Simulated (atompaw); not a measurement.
**Pseudopotential generation for rhodium (Rh): PAW (atompaw), PBE, scalar-relativistic.**

The input file (atompaw 4.2.0.5):

```
Rh 45
GGA-PBE scalarrelativistic loggrid 1500 logderivrange -8 5 326
5 5 4 0 0 0
5 0 0.75
5 1 0
4 2 8
0 0 0
c
c
c
v
v
c
c
v
v
c
v
2
1.75 1.65 1.25 1.65
n
n
y
0.5
n
custom rrkj gramschmidtortho besselshape
bessel
1.45
1.75
1.75
1.75
1.60
1.75
PWSCFOUT
UPFDX 0.0125d0 UPFXMIN -7.d0 UPFZMESH 45.d0
END
```

Command:

```bash
atompaw < Rh.input > Rh.log
```

Output (summary file):

```
[... start of the log left out ...]
   Valence                  :     -469.54064699270612

 PAW parameters:
       lmax =            2
         rc =    1.7614502647719004
        irc =         1058
   rc_shape =    1.6581454057156697
    rc_vloc =    1.2578541095006952
    rc_core =    1.6581454057156697
   Vloc: truncated form - Vps(r)=A.sin(qr)/r for r<rc
   Projector type: RRKJ pseudization + Gram-Schmidt ortho.
   Bessel compensation charge shape zeroed at   1.6581E+00

 Number of basis functions     6
 No.   n  nodes  l      Energy         Cp coeff         Occ
  1    4    3    0   -0.6194773E+01  0.1000000E+01  0.2000000E+01
  2    5    4    0   -0.4284032E+00 -0.9007334E-01  0.7500000E+00
  3    4    2    1   -0.3838028E+01  0.1000000E+01  0.6000000E+01
  4    5    3    1   -0.1515297E+00  0.3600955E+01  0.0000000E+00
  5    4    1    2   -0.5679867E+00  0.1000000E+01  0.8000000E+01
  6  999    2    2    0.5000000E+00 -0.4380239E-01  0.0000000E+00

 Eigenvalues of overlap operator (in the basis of projectors):
    1       -1.72807868E+04
    2        6.33075454E-02
    3        7.58726678E-01
    4        1.19170624E+00
    5        5.64164420E+00
    6        2.46543680E+01

The overlap operator has at least one negative eigenvalue!
It might be not positive definite...
Program is stopping.
This probably means that your projectors are too similar
or that your PAW basis is incomplete.
Advice: try to change your input parameters (f.i. : reference energies).
```

The run stopped because the overlap operator built from these waves and projectors is not positive definite.

The run took about 3.6 s on one core of a shared server CPU.
